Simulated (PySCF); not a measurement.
Vertical ionisation of several complexes

Computed with PySCF 2.14.0, TPSS, def2-SVP on the ligands and scalar-relativistic core potentials on the metal (def2; Stuttgart 1997 for actinides; CRENBL for Ra), no spin-orbit coupling, vacuum. One electron is taken off at the relaxed geometry; the lower of the one or two spin states computed is given. Charges are Mulliken's.

| compound | state | point group | M–first ligand (Å) | ionisation energy (eV) | −ε(HOMO) (eV) | state after | change of charge on M (e) | spin on M after (e) |
| --- | --- | --- | --- | --- | --- | --- | --- | --- |
| [PbBr2]2+ | singlet | D∞h | 2.487 | 21.73 | 18.81 | doublet | 0.21 | -0.05 |
| [BiCl3]2+ | singlet | D3h | 2.387 | 22.37 | 19.52 | doublet | 0.15 | -0.07 |
| [Ra(H2O)]2+ | singlet | C2v | 2.681 | 22.54 | 17.34 | doublet | 0.14 | 0.00 |
| [Hg(NH3)3]2+ | singlet | C3h | 2.283 | 20.32 | 17.29 | doublet | 0.21 | 0.12 |

Problem. What follows for compound [Bi(SH)3]2+, state singlet, point group nearly Cs, M–first ligand (Å) 2.484?

Solution. ionisation energy (eV): 19.45, −ε(HOMO) (eV): 16.87, state after: doublet, change of charge on M (e): 0.11, spin on M after (e): -0.12.

One start shape was tried for each compound. Distances are means of the shortest metal–ligand contacts. Open shells may have lower solutions than those found. Not shown here to be minima: [PbBr2]2+, [BiCl3]2+, [Ra(H2O)]2+, [Hg(NH3)3]2+, [Bi(SH)3]2+.

Run times: 15 timed runs behind this (inputs of 3 to 13 atoms) took 1.6 s to 4.9 min of wall time each (median 17 s), on 2 threads of various Arm Neoverse and Intel Xeon processors. The hosts were shared with other jobs, which can slow a run.
